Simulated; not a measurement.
Basis-set extrapolation for `BOC(F)B[SiH3]` (PBE0-D4/def2-TZVP geometry, frozen core). Multiplicity 1, RHF reference.

|  | def2-TZVPP | def2-QZVPP |
| --- | --- | --- |
| HF | -554.655297 | -554.676293 |
| MP2 correlation | -0.968365 | -1.044068 |
| CCSD(T) correlation | -1.062209 | not run |

Energies in hartree. Use E(X) = E(∞) + A·exp(−7.88·√X) for Hartree–Fock and E(X) = E(∞) + B·X^(−2.97) for correlation, with X = 3 and 4, and add CCSD(T) minus MP2 of the smaller set to the MP2 limit.

Question: What is the CCSD(T) energy at the basis-set limit?

Answer: HF limit: -554.676293 + (-0.020996) × 0.13774 = -554.67918. MP2 limit: -1.044068 + (-0.075703) × 0.74074 = -1.10014. Higher-order term: -1.062209 − (-0.968365) = -0.09384. Total: -555.87316 hartree, 4.24 eV below CCSD(T)/def2-TZVPP.

Wall times of runs on this molecule (13 atoms): PBE0-D4/def2-TZVPP single point, 4.2 s; CCSD(T)/def2-TZVPP single point, 19 min. They ran on 4 threads of Arm Neoverse V1. The hosts were shared, and the program was a development build.
